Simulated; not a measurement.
Program: an electronic-structure code.

input.yaml

```yaml
crystal:
  lattice:
    - [7.113787, 0.0, 0.0]
    - [0.0, 7.113787, 0.0]
    - [0.0, 0.0, 7.113787]
  atoms:
    - { symbol: O, position: [0.2016108, 0.62365412, 1.00976583] }
    - { symbol: H, position: [0.21430391, 0.73094653, 0.92157267] }
    - { symbol: H, position: [0.26788538, 0.51192475, 0.97660638] }
    - { symbol: O, position: [0.45495636, 0.36132764, 0.03760484] }
    - { symbol: H, position: [0.57066625, 0.44287765, 0.07807164] }
    - { symbol: H, position: [0.39499782, 0.34207391, 0.16629488] }
    - { symbol: O, position: [-0.00532402, 0.08543436, 0.38268281] }
    - { symbol: H, position: [-0.05214067, 0.09527528, 0.25366612] }
    - { symbol: H, position: [0.08908532, -0.02373947, 0.35418919] }
    - { symbol: O, position: [0.76307709, 0.1845604, 0.64054109] }
    - { symbol: H, position: [0.65176499, 0.23477945, 0.5665928] }
    - { symbol: H, position: [0.86519017, 0.18911414, 0.54349918] }
    - { symbol: O, position: [0.56243798, 0.96564497, 0.29556514] }
    - { symbol: H, position: [0.53625957, 0.9295569, 0.17310765] }
    - { symbol: H, position: [0.44235323, 0.90616584, 0.33833115] }
    - { symbol: O, position: [0.11923631, 0.92921957, 0.80715855] }
    - { symbol: H, position: [-0.00953604, 0.95159469, 0.75792916] }
    - { symbol: H, position: [0.20198122, 1.01928431, 0.73780794] }
    - { symbol: O, position: [0.92580524, 0.22888453, 1.01894701] }
    - { symbol: H, position: [1.0149729, 0.32276573, 1.01774213] }
    - { symbol: H, position: [0.88176712, 0.23089452, 0.89302683] }
    - { symbol: O, position: [0.69993452, 0.55359645, 0.2730975] }
    - { symbol: H, position: [0.6952866, 0.68795132, 0.29618306] }
    - { symbol: H, position: [0.79077106, 0.52843333, 0.17312934] }
    - { symbol: O, position: [0.51193984, 0.01930653, 0.8476416] }
    - { symbol: H, position: [0.52433646, 0.15680925, 0.88249864] }
    - { symbol: H, position: [0.60974333, 0.00366366, 0.74935139] }
    - { symbol: O, position: [0.22339863, 0.77636674, 0.38614038] }
    - { symbol: H, position: [0.22683269, 0.73757328, 0.25632766] }
    - { symbol: H, position: [0.14386856, 0.69075862, 0.45989189] }
    - { symbol: S, position: [0.31371562, 0.3674161, 0.56715804] }
    - { symbol: H, position: [0.25486963, 0.31189906, 0.741988] }
    - { symbol: H, position: [0.18646416, 0.27262331, 0.45734522] }
basis:
  ecutwfc: 420.0
kpoints:
  mp_grid: { grid: [1, 1, 1] }
hamiltonian:
  xc: pbe
  dispersion: d3bj
scf:
  occupations: { method: fermi_dirac, width: 0.05 }
  lower_state_search: "off"
  max_iter: 65
md:
  timestep: 0.5
  n_steps: 25
  ensemble: nvt_langevin
  temperature: 700.0
  initial_velocities: maxwell_boltzmann
  seed: 382334
  friction: 0.5
  masses: [{ species: O, mass: 0.0 }]
```

Run as:

```bash
$ dft run input.yaml --threads 1 --pin off --max-ram 3072MiB --backend cpu --events-out ev --progress --plain --runs-dir out
```

Problem. What does the program answer?

Solution. The program refused the input.

```
Error: invalid value for `md.masses[].mass`: must be finite and > 0; got 0 u
```

Timing: the PBE-D3(BJ) dynamics run behind this (33 atoms in its input) lasted 0.01 s of wall time on one thread of Arm Neoverse V2. The host was shared, so the time is rough. The program was a development build.
